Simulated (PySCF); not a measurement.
C3H9O3Si, charge -1, singlet, geometry from GFN2-xTB (a state made from the parent by changing its charge) (in this run its highest filled SCF level lies above zero, so its values depend strongly on the basis, on diffuse functions most of all); M062X/STO-3G (PySCF).

Here is a job for PySCF.
```python
from pyscf import gto, scf, dft

mol = gto.Mole()
mol.atom = '''
    C     2.318989   -0.901373    0.320610
    O     1.516937    0.209206    0.446222
    Si    0.010652    0.189268   -0.300094
    C    -0.405600    2.056615   -0.220097
    O    -0.106681   -0.515200   -1.665919
    O    -0.941042   -0.496980    0.933855
    C    -2.264978   -0.737518    0.655207
    H     1.986357   -1.713833    0.981766
    H     2.303831   -1.282549   -0.706465
    H     3.349884   -0.632931    0.588272
    H    -1.463039    2.194867   -0.437918
    H     0.153018    2.614445   -0.965505
    H    -0.204195    2.499731    0.750552
    H    -2.695153   -1.361397    1.449763
    H    -2.841090    0.199406    0.599973
    H    -2.382929   -1.250039   -0.306708
'''
mol.basis = 'sto-3g'
mol.charge = -1
mol.spin = 0
mol.verbose = 5
mol.build()

mf = dft.RKS(mol)
mf.xc = 'm062x'
mf.kernel()
```

Task: Predict the main parts of the log of this PySCF run.

Result: 
```
PySCF version 2.14.0

[INPUT] verbose = 5
[INPUT] max_memory = 4000
[INPUT] num. atoms = 16
[INPUT] num. electrons = 66
[INPUT] charge = -1
[INPUT] spin (= nelec alpha-beta = 2S) = 0
[INPUT] symmetry False subgroup None
[INPUT] Mole.unit = angstrom
[INPUT] Symbol           X                Y                Z      unit          X                Y                Z       unit  Magmom
[...]
[INPUT] ---------------- BASIS SET ----------------
[INPUT] l, kappa, [nprim/nctr], expnt,             c_1 c_2 ...
[INPUT] H
[...]
                                0.62391373        0.53532814
                                0.1688554         0.44463454
[INPUT] Si
[...]
                                74.28083305       0.5353281423
                                20.10329229       0.4446345422
[...]
                                5.389706871       0.3995128261
                                1.752899952       0.7001154689
[...]
                                0.4125648801      0.2255954336
                                0.1614750979      0.900398426
[...]
                                5.389706871       0.6076837186
                                1.752899952       0.3919573931
[...]
                                0.4125648801      0.5951670053
                                0.1614750979      0.462001012
[INPUT] C
[...]
                                13.045096         0.53532814
                                3.5305122         0.44463454
[...]
                                0.6834831         0.39951283
                                0.2222899         0.70011547
[...]
                                0.6834831         0.60768372
                                0.2222899         0.39195739
[INPUT] O
[...]
                                23.808861         0.53532814
                                6.4436083         0.44463454
[...]
                                1.1695961         0.39951283
                                0.380389          0.70011547
[...]
                                1.1695961         0.60768372
                                0.380389          0.39195739

nuclear repulsion = 417.395537592423
number of shells = 32
number of NR pGTOs = 144
number of NR cGTOs = 48
basis = sto-3g
ecp = {}

******** <class 'pyscf.dft.rks.RKS'> ********
method = RKS
initial guess = minao
damping factor = 0
level_shift factor = 0
DIIS = <class 'pyscf.scf.diis.CDIIS'>
diis_start_cycle = 1
diis_space = 8
diis_damp = 0
SCF conv_tol = 1e-09
SCF conv_tol_grad = None
[...]
  7.17540733e-01  7.23782809e-01  7.35187402e-01  7.61459922e-01
  7.69798134e-01  7.82406637e-01  7.89893754e-01  8.96594599e-01]
nelec by numeric integration = 65.99998450375764
E1 = -1712.7460985902885  E2 = 668.4708580958708  Ecoul = 735.8660019065863  Exc = -67.3951438107156
cycle= 9 E= -626.879702901995  delta_E= -1.29e-08  |g|= 2.61e-05  |ddm|= 0.000483
[...]
  mo_energy =
[-6.60213591e+01 -1.90629144e+01 -1.90550912e+01 -1.88253946e+01
 -1.02343181e+01 -1.02333278e+01 -1.01013023e+01 -5.13797758e+00
 -3.36012078e+00 -3.35956971e+00 -3.35875957e+00 -8.40701824e-01
 -8.20326293e-01 -6.27060851e-01 -5.44137497e-01 -5.26815482e-01
 -5.21715920e-01 -3.19076863e-01 -3.01009772e-01 -2.88086263e-01
 -2.85761598e-01 -2.67059161e-01 -2.29548870e-01 -2.26078510e-01
 -2.01505525e-01 -1.35023901e-01 -6.47836934e-02 -4.33556788e-02
 -4.45087429e-03  1.41297494e-02  5.83832605e-02  1.23565699e-01
  1.27367162e-01  5.64974118e-01  6.19043608e-01  6.41700543e-01
  6.84538477e-01  6.87797370e-01  6.89162536e-01  7.00183852e-01
  7.17541978e-01  7.23782965e-01  7.35189669e-01  7.61462163e-01
  7.69799272e-01  7.82408087e-01  7.89895422e-01  8.96599723e-01]
nelec by numeric integration = 65.99998450378608
E1 = -1712.7460556591777  E2 = 668.470815164496  Ecoul = 735.8659628544171  Exc = -67.39514768992117
cycle= 10 E= -626.879702902259  delta_E= -2.64e-10  |g|= 9.6e-06  |ddm|= 5.77e-05
[...]
  mo_energy =
[-6.60213582e+01 -1.90629266e+01 -1.90550831e+01 -1.88253918e+01
 -1.02343178e+01 -1.02333325e+01 -1.01013000e+01 -5.13797695e+00
 -3.36012018e+00 -3.35956902e+00 -3.35875889e+00 -8.40703843e-01
 -8.20326527e-01 -6.27059720e-01 -5.44137479e-01 -5.26815367e-01
 -5.21716414e-01 -3.19077485e-01 -3.01010430e-01 -2.88086739e-01
 -2.85762110e-01 -2.67060096e-01 -2.29548449e-01 -2.26078036e-01
 -2.01505686e-01 -1.35023797e-01 -6.47852544e-02 -4.33552636e-02
 -4.45330587e-03  1.41302881e-02  5.83843240e-02  1.23566608e-01
  1.27368527e-01  5.64973838e-01  6.19043567e-01  6.41700867e-01
  6.84537944e-01  6.87796536e-01  6.89161623e-01  7.00183274e-01
  7.17541677e-01  7.23782902e-01  7.35189184e-01  7.61461735e-01
  7.69799723e-01  7.82408463e-01  7.89895454e-01  8.96599585e-01]
nelec by numeric integration = 65.9999845038017
E1 = -1712.7460698402542  E2 = 668.4708293455514  Ecoul = 735.8659775166227  Exc = -67.39514817107136
Extra cycle  E= -626.87970290228  delta_E= -2.09e-11  |g|= 6.88e-06  |ddm|= 2.49e-05
converged SCF energy = -626.87970290228
```
